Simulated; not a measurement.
Reactions of CH₄ClInO, SMILES `[CH3][In]([OH])[Cl]`.

Computed with an electronic-structure code on PBE0-D4/def2-TZVP structures; ΔE is electronic, products minus reactants. CCSD(T)/CBS is the MP2 limit (def2-TZVPP, def2-QZVPP) plus CCSD(T) − MP2 in def2-TZVPP, frozen cores. This one scheme is used for every species, atoms too. No spin–orbit coupling; open shells (•) take unrestricted orbitals. Spin–orbit coupling would lower the free atoms: a little for C, Cl, O; strongly for In. def2 core potentials past Kr. Bonds to Br, In are less sure, by a few kJ/mol each and by 10 to 20 or more in all where they break to atoms, as the def2 sets lack core-valence functions. Scalar relativity is left out up to krypton. Each species was taken in one conformer, which may not be the lowest.

(1) Order these by ΔE at CCSD(T)/CBS, lowest first. (Estimate.)
A. `[CH3][In]([OH])[Cl]` + HBr → `[CH3][In]([Cl])[Br]` + H₂O
B. `[CH3][In]([OH])[Cl]` + ethanol → `CC[O][In]([CH3])[Cl]` + H₂O
C. `[CH3][In]([OH])[Cl]` + HBr → `[OH][In]([Cl])[Br]` + CH₄
D. `[CH3][In]([OH])[Cl]` + H₂O → `[OH][In]([OH])[Cl]` + CH₄
E. `[CH3][In]([OH])[Cl]` → C• + Cl• + 4 H• + In• + O•
F. `[CH3][In]([OH])[Cl]` + H₂S → `[OH][In]([SH])[Cl]` + CH₄
G. `[CH3][In]([OH])[Cl]` + HCl → `[CH3][In]([Cl])[Cl]` + H₂O
H. `[CH3][In]([OH])[Cl]` + H–F → `[CH3][In]([OH])[F]` + HCl

Largest T1 diagnostic: 0.016, for `[OH][In]([OH])[Cl]`.

Answers

(1) C (-33.5 kcal/mol), A (-26.8 kcal/mol), F (-24.5 kcal/mol), G (-22.0 kcal/mol), D (-7.8 kcal/mol), B (-2.8 kcal/mol), H (+13.9 kcal/mol), E (+631.2 kcal/mol).

Wall times of runs on species here (2 to 14 atoms): PBE0-D4/def2-TZVPP single point (15 runs), 0.15 to 13 s each on 2 to 4 threads, plus one NVIDIA H100 GPU for one of the runs; PBE0-D4/def2-TZVP vibrational analysis (12 runs), 0.8 s to 3.6 min each on 2 to 4 threads. They ran on various AMD EPYC and Arm Neoverse processors (where recorded). Some hosts and some GPUs were shared, so the times are rough. The program was a development build.
